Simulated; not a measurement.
He II, 1 electrons, occupied as 1s1 (the NIST ground configuration). Method: scalar-relativistic Kohn-Sham, PBE, spin-unpolarised, spherical densities, finite nucleus; Gaussian nuclear charge, rms radius 1.6755 fm; without spin polarisation the odd electron is poorly described; computed with a radial shooting solver on a logarithmic mesh with Libxc functionals.

Normalised radial functions P(r) = r R(r), r in bohr:

r	1s
0.02713	0.1425
0.03394	0.1758
0.0428	0.2178
0.05398	0.2685
0.06753	0.3268
0.08517	0.3976
0.1074	0.4793
0.1355	0.5711
0.1695	0.6670
0.2137	0.7693
0.2695	0.8671
0.3372	0.9473
0.4252	1.0024
0.5363	1.0150
0.6763	0.9728
0.8461	0.8756
1.067	0.7232
1.346	0.5391
1.684	0.3599
2.123	0.2023
2.677	0.0927

1s: eigenvalue -39.130 eV, 0 radial nodes, <r> = 0.784 bohr, 90 % of the charge inside 1.41 bohr.

Timing: the calculation behind this took 0.02 s of wall time on one thread (processor not recorded).
